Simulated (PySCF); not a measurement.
Al(H)(F)2(AsH3) (AlAsF₂H₄), SMILES [AsH3].[F][AlH][F] (of its parts, which are bonded in the computed structure), neutral, multiplicity 1. Atoms are numbered in the order given.

```xyz
8

Al     1.3571     0.4520     0.0000
H      1.4995     2.0166     0.0000
F      1.6145    -0.4008     1.4189
F      1.6145    -0.4008    -1.4189
As    -1.2786    -0.0032     0.0000
H     -2.1681     0.4458    -1.1397
H     -1.6723    -1.4637     0.0000
H     -2.1681     0.4458     1.1397
```

Geometry: B3LYP-D3(BJ)/def2-SVP. The structure was generated by enumeration; whether it is a known compound was not checked.

Two levels are set side by side: PBE/pcSseg-1 (PySCF) and HF/pcSseg-1 (PySCF). GIAO shifts against AsH3 (⁷⁵As), CFCl3 (¹⁹F), TMS (¹H) at the same level; non-relativistic, no solvent, atoms listed together averaged. Differences are taken from unrounded values.

```tsv
quantity	PBE
δ(¹H) of H2 (ppm)	4.82
δ(¹⁹F) of F3, F4 (ppm)	-183.5
δ(⁷⁵As) of As5 (ppm)	108.8
```

**Question.** These are the PBE values. What does HF give? (An estimate is asked for; the answer gives what the named calculation found.)

**Answer.** 
```csv
quantity,HF,PBE minus HF
δ(¹H) of H2 (ppm),4.24,0.59
"δ(¹⁹F) of F3, F4 (ppm)",-146.6,-36.9
δ(⁷⁵As) of As5 (ppm),101.8,7.0
```

Rough cost on one machine, each run with all the roots and properties that it gave: HF against PBE within a factor of 2.
